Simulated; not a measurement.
Reaction: SbH2Cl (SMILES [Cl][SbH2]) → SbH2 (SMILES [SbH2], doublet) + Cl (doublet) (the Cl-Sb bond breaks)
Each species at its own B3LYP-D3(BJ)/def2-TZVP minimum.

Total energies in hartree. Radicals and triplets start from unrestricted determinants; spin-orbit coupling is neglected. Correlated methods leave the cores frozen (noble-gas shells, and filled d and f shells in the p block). Past Kr the def2 sets carry scalar-relativistic core potentials. Spin-orbit terms, left out, reach several kcal/mol for Br and I, and more for heavier atoms.

```tsv
species	HF/def2-TZVPP	CCSD(T)/def2-TZVPP	HF/def2-QZVPP	CCSD(T)/def2-QZVPP	CCSDT(Q)/def2-TZVPP
1: SbH2Cl (SMILES [SbH2][Cl])	-699.95806	-700.32478	-699.97377	-700.37127	-700.32654
2: SbH2 (SMILES [SbH2], doublet)	-240.40397	-240.54405	-240.40576	-240.55417	-240.54496
3: Cl (doublet)	-459.47685	-459.66464	-459.48954	-459.69535	-459.66548
```

Problem. Work out the bond dissociation energy (electronic) in kcal/mol: take Hartree-Fock from def2-QZVPP, extrapolate the CCSD(T) correlation energy as X^-3 (X = 3, 4), and add CCSDT(Q) - CCSD(T) in def2-TZVPP. 1 hartree = 627.51 kcal/mol.

Solution. 
Species 1: correlation (64·(-0.39750) - 27·(-0.36672))/37 = -0.41996; step -0.00176; E1 = -699.97377 + (-0.41996) + (-0.00176) = -700.39549
Species 2: correlation (64·(-0.14841) - 27·(-0.14008))/37 = -0.15449; step -0.00091; E2 = -240.40576 + (-0.15449) + (-0.00091) = -240.56116
Species 3: correlation (64·(-0.20581) - 27·(-0.18779))/37 = -0.21896; step -0.00084; E3 = -459.48954 + (-0.21896) + (-0.00084) = -459.70934
-1·E1 +1·E2 +1·E3 = 0.12499 hartree = 78.4 kcal/mol.
